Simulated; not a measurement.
Program: an electronic-structure code. Geometries: PBE0-D4/def2-TZVP. ΔE: electronic, gas phase. CCSD(T)/CBS is the MP2 limit (def2-TZVPP, def2-QZVPP) plus CCSD(T) − MP2 in def2-TZVPP, frozen cores. This one scheme is used for every species. DFT in def2-TZVPP. One conformer a species, not always the lowest.

Consider the formal hydrolysis of a B–O bond: `COB(S)OC` + H₂O → `COB(O)S` + CH₃OH.

```
             level  ΔE (kcal/mol)
            r2SCAN            0.3
SCS-MP2/def2-QZVPP            1.4
```

(1) What does CCSD(T)/CBS give? (Estimate.)

Largest T1 diagnostic among the species: 0.012.

Answers

(1) Computed: +1.7 kcal/mol. The listed levels differ from it by -1.4, -0.3 kcal/mol.

The D4 term adds +1.3 kcal/mol with B3LYP and +0.8 kcal/mol with PBE0; it sums over pairs of atoms, weighted by their polarisabilities, and B3LYP, whose exchange is more repulsive, gets the larger term. In def2-TZVPP, CCSD(T) changes the Hartree–Fock value by +1.8 kcal/mol (the triples alone add +0.3 kcal/mol) and MP2 changes it by +2.1 kcal/mol.

B3LYP here is the variant with VWN-RPA as its local correlation; programs differ in this.

CCSD(T)/CBS has its own doubt, a few kJ/mol and more with outer-core shells, so smaller differences from it don't rank the levels.

Wall times of runs on species here (3 to 13 atoms): PBE0-D4/def2-TZVPP single point (4 runs), 0.2 to 4.3 s each on 2 threads, plus one NVIDIA H100 GPU for one of the runs; PBE0-D4/def2-TZVP relaxation (4 runs), 0.8 to 59 s each on 2 threads, plus one NVIDIA H100 GPU for 2 of the runs. The processor was AMD EPYC 7R13 (where recorded). Some hosts and some GPUs were shared, and the program was a development build.
